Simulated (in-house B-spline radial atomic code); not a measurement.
Ionising Hs⁶⁺ with different functionals

Computed with a radial B-spline atomic code at the basis-set limit: scalar-relativistic (spin-free X2C) Hamiltonian, Fermi nucleus of rms radius 5.96664 fm, spin-polarised at highest spin, spherical fractional occupations for the functionals, and exact exchange of hybrids averaged over the configuration. The ionisation energy is the difference of two self-consistent energies, [Rn] 5f14 6d2 → [Rn] 5f14 6d1, without Breit or QED terms; ε is the level of the shell that loses the electron (its least bound occupied spin orbital). There is no spin-orbit coupling in this Hamiltonian.

```
   method                    rung  ΔSCF (eV)  -ε(6d) (eV)
     PBE0           global hybrid      76.92        72.08
    B3LYP           global hybrid      77.01        71.76
    TPSSh           global hybrid      76.76        70.90
BHandHLYP           global hybrid      76.82        73.65
  r2SCAN0           global hybrid      76.86        72.12
    B97-1           global hybrid      76.68        71.56
    HSE06  range-separated hybrid      76.87        71.62
    wB97X  range-separated hybrid      76.38        74.23
CAM-B3LYP  range-separated hybrid      77.00        73.60
  LC-wPBE  range-separated hybrid      76.86        75.02
```

Q: Among the functionals, which spreads more, the ΔSCF values or the orbital energies?

A: The orbital energies: ΔSCF values span about 0.63 eV and the orbital energies 4.12 eV; here energy differences depend much less on the functional than eigenvalues do.

Q: How do they compare with the NIST value?

A: NIST lists 78.1 eV ± 0.5 (semi-empirical, ground level to ground level). Errors run from -1.72 to -1.09 eV. The correlated functionals all miss on the same side by more than they spread, so the cause is common to them (spin-orbit coupling, Breit-QED terms, multiplet and fine-structure energies, or a listed next ion that isn't the cheapest removal here) and closeness doesn't rank the functionals.

Timing: 10 timed runs behind this needed 0.41 to 2.4 s of wall time each (median 0.57 s), on one thread (processor not recorded).
